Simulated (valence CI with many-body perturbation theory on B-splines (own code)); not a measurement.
**Level structure of Rf53+**

Computed by configuration interaction combined with many-body perturbation theory (CI+MBPT): five valence electrons over a frozen Dirac-Fock core [Kr] 4d10, radial functions for each j: 7 s, 7 p, 7 d, 7 f, 4 g, 2 h, with the one-electron correlation potential Σ1 (screened to all orders), the two-electron term Σ2, the three-electron term Σ3, Breit, model QED; selected single and double excitations, second order for the rest, scaled by the run's own slope (own B-spline code, finite nucleus).

The last digits are not significant, and no measured levels were compared; by estimate large intervals hold to a few tenths of a per cent, small ones and those within an open d or f shell to about a per cent. Among the levels kept, up to 910 cm⁻¹ of a level comes from second order outside the variational space, and about a tenth of that is noise between levels of different J, which matters for small intervals. Only levels of the ground parity were solved; by the run's estimate the other parity begins above the list, which can be wrong where configurations are misplaced. The start configuration was taken from a lighter ion of the sequence.

Levels 136 to 180 of 193, with energies above the lowest level, (4f5/2^5) J=5/2. "Leading %" is the weight of the configuration and term that name the level; weights of strongly mixed levels are sums over their largest components and can fall short. In the jj column 3d3/2^4 stands for four electrons in 3d with j = 3/2. Lifetimes count E1, E2, E3, M1 and M2 decay at the calculated energies, and are blank where another channel may lead or the interval is too uncertain; long ones can be off by a factor of two.

```tsv
No.	Configuration	Term	J	E (cm⁻¹)	Leading %	Second component	Leading jj	Lifetime
136	4f⁵	²H°	9/2	894210	44	22 % 4f⁵ ⁴F°	4f5/2^2 4f7/2^3 (94 %)	3.29 μs
137	4f⁵	⁴I°	13/2	902490	35	18 % 4f⁵ ²K°	4f5/2 4f7/2^4 (81 %)	1.40 μs
138	4f⁵	²I°	11/2	902610	49	41 % 4f⁵ ⁴G°	4f5/2^2 4f7/2^3 (96 %)	2.91 μs
139	4f⁵	²L°	15/2	903020	35	27 % 4f⁵ ⁴I°	4f5/2 4f7/2^4 (64 %)	1.73 μs
140	4f⁵	⁴G°	5/2	910810	27	24 % 4f⁵ ⁴F°	4f5/2^2 4f7/2^3 (89 %)	3.42 μs
141	4f⁵	²P°	1/2	912590	43	41 % 4f⁵ ⁴D°	4f5/2^2 4f7/2^3 (51 %)	2.09 μs
142	4f⁵	²K°	13/2	913830	41	38 % 4f⁵ ²I°	4f5/2^2 4f7/2^3 (82 %)	
143	4f⁵	²G°	7/2	920940	42	24 % 4f⁵ ²F°	4f5/2^2 4f7/2^3 (68 %)	
144	4f⁵	⁴K°	17/2	923340	46	23 % 4f⁵ ²L°	4f5/2 4f7/2^4 (99 %)	2.17 μs
145	4f⁵	⁴G°	7/2	928120	27	23 % 4f⁵ ²G°	4f5/2 4f7/2^4 (85 %)	1.28 μs
146	4f⁵	²M°	19/2	934280	44	36 % 4f⁵ ⁴L°	4f5/2 4f7/2^4 (99 %)	2.56 μs
147	4f⁵	²H°	9/2	935590	29	24 % 4f⁵ ⁴F°	4f5/2 4f7/2^4 (70 %)	1.68 μs
148	4f⁵	²N°	21/2	935590	52	29 % 4f⁵ ⁴M°	4f5/2 4f7/2^4 (98 %)	2.46 μs
149	4f⁵	⁴G°	11/2	937380	34	22 % 4f⁵ ²H°	4f5/2 4f7/2^4 (89 %)	1.83 μs
150	4f⁵	²K°	15/2	939230	68	16 % 4f⁵ ⁴I°	4f5/2^2 4f7/2^3 (74 %)	
151	4f⁵	²H°	9/2	942980	38	22 % 4f⁵ ²G°	4f5/2^2 4f7/2^3 (54 %)	2.07 μs
152	4f⁵	⁴G°	7/2	952070	44	23 % 4f⁵ ²F°	4f5/2^2 4f7/2^3 (88 %)	2.22 μs
153	4f⁵	²F°	5/2	956800	71	17 % 4f⁵ ²D°	4f5/2^2 4f7/2^3 (62 %)	
154	4f⁵	²D°	3/2	960860	42	22 % 4f⁵ ²P°	4f5/2 4f7/2^4 (49 %)	3.06 μs
155	4f⁵	⁴D°	5/2	965120	31	29 % 4f⁵ ⁴F°	4f5/2 4f7/2^4 (86 %)	1.46 μs
156	4f⁵	²I°	13/2	969070	44	27 % 4f⁵ ⁴H°	4f5/2 4f7/2^4 (94 %)	2.20 μs
157	4f⁵	⁴G°	11/2	973570	35	21 % 4f⁵ ²I°	4f5/2 4f7/2^4 (85 %)	1.53 μs
158	4f⁵	⁴D°	1/2	975830	48	41 % 4f⁵ ²P°	4f5/2 4f7/2^4 (54 %)	1.59 μs
159	4f⁵	²H°	9/2	980890	33	25 % 4f⁵ ²G°	4f5/2 4f7/2^4 (81 %)	1.73 μs
160	4f⁵	²P°	3/2	990060	24	18 % 4f⁵ ²D°	4f5/2 4f7/2^4 (55 %)	2.11 μs
161	4f⁵	²F°	7/2	992340	49	22 % 4f⁵ ²G°	4f5/2 4f7/2^4 (86 %)	2.39 μs
162	4f⁵	²K°	15/2	994540	56	28 % 4f⁵ ²L°	4f5/2 4f7/2^4 (76 %)	2.69 μs
163	4f⁵	²F°	5/2	996410	50	30 % 4f⁵ ²D°	4f5/2 4f7/2^4 (95 %)	2.26 μs
164	4f⁵	²D°	3/2	1001900	34	32 % 4f⁵ ²P°	4f5/2 4f7/2^4 (87 %)	1.91 μs
165	4f⁵	²G°	9/2	1008900	34	28 % 4f⁵ ²H°	4f5/2 4f7/2^4 (69 %)	2.07 μs
166	4f⁵	²G°	9/2	1011300	45	34 % 4f⁵ ²H°	4f5/2^2 4f7/2^3 (72 %)	
167	4f⁵	²H°	11/2	1013200	55	21 % 4f⁵ ²I°	4f5/2^2 4f7/2^3 (73 %)	
168	4f⁵	²F°	5/2	1017100	25	23 % 4f⁵ ⁴G°	4f5/2 4f7/2^4 (88 %)	1.14 μs
169	4f⁵	²H°	11/2	1024600	55	19 % 4f⁵ ²I°	4f5/2 4f7/2^4 (88 %)	2.40 μs
170	4f⁵	²I°	13/2	1031000	28	27 % 4f⁵ ⁴I°	4f5/2 4f7/2^4 (92 %)	2.13 μs
171	4f⁵	²P°	3/2	1040200	52	39 % 4f⁵ ²D°	4f5/2^2 4f7/2^3 (74 %)	
172	4f⁵	²G°	7/2	1041800	21	21 % 4f⁵ ⁴D°	4f5/2 4f7/2^4 (89 %)	1.38 μs
173	4f⁵	²H°	11/2	1068400	55	24 % 4f⁵ ²I°	4f5/2 4f7/2^4 (86 %)	1.97 μs
174	4f⁵	⁴D°	7/2	1069900	27	19 % 4f⁵ ²G°	4f5/2 4f7/2^4 (84 %)	1.53 μs
175	4f⁵	²L°	17/2	1073500	57	24 % 4f⁵ ²M°	4f5/2 4f7/2^4 (96 %)	1.94 μs
176	4f⁵	²I°	13/2	1081900	50	27 % 4f⁵ ²K°	4f5/2 4f7/2^4 (96 %)	1.98 μs
177	4f⁵	⁴G°	9/2	1086000	27	26 % 4f⁵ ⁴F°	4f5/2 4f7/2^4 (94 %)	1.82 μs
178	4f⁵	²F°	5/2	1090600	45	41 % 4f⁵ ²D°	4f5/2^2 4f7/2^3 (57 %)	3.19 μs
179	4f⁵	²K°	15/2	1092200	53	20 % 4f⁵ ²L°	4f5/2 4f7/2^4 (90 %)	2.09 μs
180	4f⁵	²F°	7/2	1100200	58	25 % 4f⁵ ²G°	4f5/2^2 4f7/2^3 (72 %)	3.08 μs
```

Where two levels of one J and parity lie close, their mixing, g and order are uncertain.

The run behind this took 5.7 min of wall time on one thread of Intel Xeon at 2.3 GHz. The host was shared with other jobs.
